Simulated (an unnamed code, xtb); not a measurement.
Two conformers of CH4ClGaSi

We compare a, `Cl[SiH2][CH2][Ga]`, a singlet, with b, `Cl[SiH2][CH2][Ga]`, a singlet. Both are isolated molecules in the gas phase, relaxed with BLYP-D3(BJ)/def2-SVP.

a (Å):

```tsv
atom	x (Å)	y (Å)	z (Å)
C	-1.3691	-0.7256	1.0460
Cl	-2.1378	1.9509	2.6300
Ga	-3.4269	-0.7558	1.7087
Si	-0.6460	0.9312	1.4318
H	-0.4504	1.8156	0.2390
H	0.5828	0.9524	2.2891
H	-1.3393	-0.9620	-0.0389
H	-0.8583	-1.5443	1.5983
```

b (Å):

```xyz
8

C    -0.6297   -1.1042    2.2223
Cl   -2.5542   -1.1605   -0.4932
Ga   -0.1277   -1.5421    4.2169
Si   -2.2418   -1.7202    1.5222
H    -2.2973   -3.2188    1.5640
H    -3.4001   -1.1723    2.3026
H     0.2189   -1.5008    1.6173
H    -0.5912    0.0082    2.1542
```

**Question.** Estimate which is lower in electronic energy at CCSD(T)/def2-SVP + ΔMP2/def2-TZVPP, and by roughly how much.

**Answer.** Too close to call at this level: CCSD(T)/def2-SVP + ΔMP2/def2-TZVPP gives E(b) − E(a) = +0.74 kcal/mol.

Level by level:

```csv
level,geometry,E(b) − E(a) (kcal/mol),departure from the last row (kcal/mol),"job, with rough time for the two"
BLYP-D3(BJ)/def2-SVP,BLYP-D3(BJ)/def2-SVP,+3.04,+2.30,"optimisation, 33 s"
HF/def2-SVP,BLYP-D3(BJ)/def2-SVP,−0.03,−0.77,part of the CCSD(T) run
MP2/def2-SVP,BLYP-D3(BJ)/def2-SVP,+0.86,+0.13,part of the CCSD(T) run
CCSD(T)/def2-SVP,BLYP-D3(BJ)/def2-SVP,+0.90,+0.16,single point
CCSD(T)/def2-SVP + ΔMP2/def2-TZVPP,BLYP-D3(BJ)/def2-SVP,+0.74,,"single point, 20 s"
```

The largest departure from CCSD(T)/def2-SVP + ΔMP2/def2-TZVPP is that of BLYP-D3(BJ)/def2-SVP, 2.30 kcal/mol. Levels run at GFN2-xTB geometries aren't shown. The last row adds to CCSD(T) the change of the MP2 difference between the two basis sets, here −0.16 kcal/mol.

With harmonic frequencies from BLYP-D3(BJ)/def2-SVP (ideal gas, rigid rotor, one conformer each, 400 K, 1 atm): on the last row, ΔE + ΔZPE = +0.89 kcal/mol. A mode under 50 cm⁻¹ makes harmonic enthalpies and free energies unreliable, so none is given.

The correlated steps freeze 20 core orbitals; the filled d shell of Ga is correlated, in a basis made for valence electrons. Run with the unnamed code; the last row on 2 threads of Arm Neoverse V2 on a shared host.
